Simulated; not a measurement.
The nuclear charge of neutral astatine is varied continuously with 85 electrons held in [Hg] 6p5. Calculated with a radial shooting solver on a logarithmic mesh with Libxc functionals: Dirac Kohn-Sham, PBE, spin-unpolarised, spherical densities, finite nucleus; open shells fill j = l - 1/2 first; Fermi nuclear charge, rms radius 5.5391 fm. By the Hellmann-Feynman theorem dE/dZ = E(electron-nucleus)/Z, the electronic potential at the nucleus (averaged over a nucleus of fixed radius).

Z = 84.8: E (hartree) -22782.6954; E(electron-nucleus)/Z (hartree) -683.024; HOMO 6p3/2; e(HOMO) (eV) -4.207; <r> HOMO (bohr) 2.860
Z = 85: E (hartree) -22919.5676; E(electron-nucleus)/Z (hartree) -685.698; HOMO 6p3/2; e(HOMO) (eV) -5.773; <r> HOMO (bohr) 2.769
Z = 85.2: E (hartree) -23056.9751; E(electron-nucleus)/Z (hartree) -688.378; HOMO 6p3/2; e(HOMO) (eV) -7.423; <r> HOMO (bohr) 2.690
Z = 85.4: E (hartree) -23194.9190; E(electron-nucleus)/Z (hartree) -691.062; HOMO 6p3/2; e(HOMO) (eV) -9.149; <r> HOMO (bohr) 2.619
Z = 85.6: E (hartree) -23333.4003; E(electron-nucleus)/Z (hartree) -693.752; HOMO 6p3/2; e(HOMO) (eV) -10.948; <r> HOMO (bohr) 2.555
Z = 85.8: E (hartree) -23472.4201; E(electron-nucleus)/Z (hartree) -696.447; HOMO 6p3/2; e(HOMO) (eV) -12.816; <r> HOMO (bohr) 2.496
Z = 86: E (hartree) -23611.9795; E(electron-nucleus)/Z (hartree) -699.148; HOMO 6p3/2; e(HOMO) (eV) -14.748; <r> HOMO (bohr) 2.443

The central difference of E at Z = 85 is -685.699 hartree, to compare with the third column; the second derivative is -13.4 hartree.

Cost: 7 timed runs behind this took 0.22 to 0.23 s of wall time each (median 0.22 s), on one thread (processor not recorded).
